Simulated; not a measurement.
Input (PBE/def2-TZVP):

Input:
```yaml
crystal:
  periodic: [false, false, false]
  atoms:
    - {symbol: Mg, position_ang: [-0.00000000, -0.00000000, -2.12540836]}
    - {symbol: I, position_ang: [0.00000000, 0.00000000, 0.48122453]}
basis:
  gaussian:
    orbitals: def2-TZVP
hamiltonian:
  xc: {name: PBE}
magnetization: {spin_polarized: true, initial_magnetization: 1}
relax: {f_tol: 0.003, max_steps: 100}
```

Output:

```
Functional definition: PBE
integrals: 0.02 GiB planned
655 factors; their error is unknown
mean field: 0.21 GiB planned
mean field evaluation 1: about -13541.9787 eV, gradient 1.0e1 eV
mean field evaluation 2: about -13538.3283 eV, gradient 2.4e1 eV
mean field evaluation 4: about -13542.8999 eV, gradient 1.4e0 eV
mean field evaluation 8: about -13542.8979 eV, gradient 9.6e-3 eV
mean field -13542.89787844 eV, -497.6923173268 hartree, gradient 2.1e-5 eV, S^2 0.751004; 0 other end points of the search recorded, 0 dependent functions left out
the calculation of the forces begins
reference -13542.89791130 eV, -497.6923185345 hartree; 19, 18 occupied and 63, 64 virtual orbitals, 655 factors
relax step   1: F+E_penalty+E_count = -13542.89787844 eV  Δ(F+E_penalty+E_count) = +0.000e0 eV  max|allowed force component| = 1.247e-2 eV/Å  Δτ_max = 0.0000 Å  (26 SCF iters, accepted)
these checks for a lower state are left out or cut short: starts, cluster_reference, orbital_swaps, neighbouring_geometries, increment
integrals: 0.02 GiB planned
655 factors; their error is unknown
mean field: 0.21 GiB planned
mean field evaluation 16: about -13542.9072 eV, gradient 6.3e-2 eV
mean field -13542.89789022 eV, -497.6923177598 hartree, gradient 8.3e-5 eV, S^2 0.751006; 0 other end points of the search recorded, 0 dependent functions left out
the calculation of the forces begins
reference -13542.89792309 eV, -497.6923189676 hartree; 19, 18 occupied and 63, 64 virtual orbitals, 655 factors
relax step   2: F+E_penalty+E_count = -13542.89789022 eV  Δ(F+E_penalty+E_count) = -1.178e-5 eV  max|allowed force component| = 4.589e-4 eV/Å  Δτ_max = 0.0009 Å  (20 SCF iters, accepted)
integrals: 0.02 GiB planned
655 factors; their error is unknown
mean field: 0.21 GiB planned
mean field evaluation 32: about -13542.8979 eV, gradient 5.5e-4 eV
mean field -13542.89789022 eV, -497.6923177598 hartree, gradient 8.3e-5 eV, S^2 0.751006; 1 other end points of the search recorded, 0 dependent functions left out
the calculation of the forces begins
reference -13542.89792309 eV, -497.6923189676 hartree; 19, 18 occupied and 63, 64 virtual orbitals, 655 factors
Total energy: -13542.89792309 eV, -497.6923189676 hartree
Atom 0 at    -0.000000     0.000000    -2.126320 Å, force    -0.000000    -0.000000    -0.000459 eV/Å
Atom 1 at     0.000000    -0.000000     0.482137 Å, force     0.000000     0.000000     0.000459 eV/Å
Dipole moment:     0.000000     0.000000    -0.645494 e Å
```
